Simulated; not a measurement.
Candidate structures and what became of them. Ge3H6. Multiplicity 1 throughout.

Method: PBE0/def2-TZVP, restricted.

```json
[
 {"": "A", "start": "[GeH][GeH2][GeH3]", "first stationary point": "minimum", "final structure": "same bonds", "point group": "C1", "ΔE (kcal/mol)": "10.9"},
 {"": "B", "start": "[GeH2]1[GeH2][GeH2]1", "first stationary point": "minimum", "final structure": "same bonds", "point group": "D3h", "ΔE (kcal/mol)": "0.0"},
 {"": "C", "start": "[GeH3][Ge][GeH3]", "first stationary point": "saddle of order 2 (C2v; mode on H; against the end: another conformation, Ge–Ge–Ge–H torsions 60/180° against 31/87/157°)", "final structure": "same bonds", "point group": "C2", "ΔE (kcal/mol)": "10.7"},
 {"": "D", "start": "[GeH2]=[GeH][GeH3]", "first stationary point": "minimum", "final structure": "same bonds", "point group": "C1", "ΔE (kcal/mol)": "8.4"}
]
```

A symmetric start tends to keep its symmetry and may stop on a saddle point; such points were followed down their imaginary modes. ΔE is the electronic energy of the final structure above the lowest one found. Bonds are judged by distance (1.2 times the sum of covalent radii, 1.32 for bridging hydrogen, 1.5 where pieces are held stiffly; atoms across a flat four-ring of two O, N, S or halogen bridges, and doubly bridged s-block atoms, are not joined). An optimiser finds the nearest stationary point, so a lower structure may exist. Each isomer stands in the conformation that its start led to.
